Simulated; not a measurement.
C2H, charge +1, singlet (not the ground state, which is a triplet), at a GFN2-xTB geometry (a state made from the parent by changing its charge).

Here is a job for the program.
Input:
```yaml
crystal:
  periodic: [false, false, false]
  atoms:
    - {symbol: C, position_ang: [-0.00000000, -0.00000000, -0.71786075]}
    - {symbol: C, position_ang: [0.00000000, 0.00000000, 0.45571621]}
    - {symbol: H, position_ang: [0.00000000, 0.00000000, 1.57286727]}
basis:
  gaussian:
    orbitals: STO-3G
hamiltonian:
  xc: {name: wB97X}
total_charge: 1
accuracy: high
```

### Question
What total energy does WB97X/STO-3G give?

### Answer
-75.1321 Eh

### Question
Give the number of basis functions at the level WB97X/STO-3G.

### Answer
11
